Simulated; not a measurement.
ethylene (C₂H₄), singlet, geometry from GFN2-xTB; HF/def2-SV(P).

A correct input:

Here is a job for the program.
Input:
```yaml
crystal:
  periodic: [false, false, false]
  atoms:
    - {symbol: C, position_ang: [-0.01328681, -0.00656652, 0.65800535]}
    - {symbol: C, position_ang: [0.01328681, 0.00656652, -0.65800535]}
    - {symbol: H, position_ang: [-0.02089650, 0.90169144, 1.23822259]}
    - {symbol: H, position_ang: [-0.02873771, -0.92622134, 1.21982272]}
    - {symbol: H, position_ang: [0.02873771, 0.92622134, -1.21982272]}
    - {symbol: H, position_ang: [0.02089650, -0.90169144, -1.23822259]}
basis:
  gaussian:
    orbitals: def2-SV_P_.json
hamiltonian:
  xc: hf
```
The basis file holds def2-SV(P) in the JSON format of the Basis Set Exchange.

It converges to -77.96563 Eh.

Edit:
Input:
```diff
   atoms:
-    - {symbol: C, position_ang: [-0.01328681, -0.00656652, 0.65800535]}
-    - {symbol: C, position_ang: [0.01328681, 0.00656652, -0.65800535]}
-    - {symbol: H, position_ang: [-0.02089650, 0.90169144, 1.23822259]}
-    - {symbol: H, position_ang: [-0.02873771, -0.92622134, 1.21982272]}
-    - {symbol: H, position_ang: [0.02873771, 0.92622134, -1.21982272]}
-    - {symbol: H, position_ang: [0.02089650, -0.90169144, -1.23822259]}
+    - {symbol: C, position_ang: [-0.02510843, -0.01240892, 1.24344990]}
+    - {symbol: C, position_ang: [0.02510843, 0.01240892, -1.24344990]}
+    - {symbol: H, position_ang: [-0.03948866, 1.70394987, 2.33990158]}
+    - {symbol: H, position_ang: [-0.05430640, -1.75030466, 2.30513086]}
+    - {symbol: H, position_ang: [0.05430640, 1.75030466, -2.30513086]}
+    - {symbol: H, position_ang: [0.03948866, -1.70394987, -2.33990158]}
 basis:
```

Task: What happens when this is run?

Result: Coordinates in bohr were typed under position_ang. The run ends without an error, but with the wrong result: -77.07699 Eh against -77.96563 Eh for the correct input (557.6 kcal/mol).

Edit:
```diff
-    - {symbol: H, position_ang: [-0.02089650, 0.90169144, 1.23822259]}
+    - {symbol: H, position_ang: [-0.01556972, 0.26591087, 0.83207052]}
```

Task: What happens when this is run?

Result: Two atoms were placed far too close. The run ends without an error, but with the wrong result: -74.94609 Eh against -77.96563 Eh for the correct input (3.02 Eh).

Edit:
```diff
 crystal:
-  periodic: [false, false, false]
+  periodic: [true, true, true]
   atoms:
```

Task: Predict the outcome of the edited job.

Result: periodic was left true beside a Gaussian basis. The program stops before any SCF cycle: `Error: YAML parse error: error: line 2 column 3: crystal: missing field 'lattice' (a structure is typed as 'lattice' and 'atoms', a molecule's as 'atoms' in Å alone, or read from a run's directory, 'checkpoint')`.

Edit:
Input:
```diff
   gaussian:
-    orbitals: def2-SV_P_.json
+  orbitals: def2-SV_P_.json
 hamiltonian:
```

Task: Predict the outcome of the edited job.

Result: The block under gaussian lost its indent. The program stops before any SCF cycle: `Error: YAML parse error: error: line 11 column 11: 'gaussian:' is empty; name the basis at 'orbitals', or remove the key`.
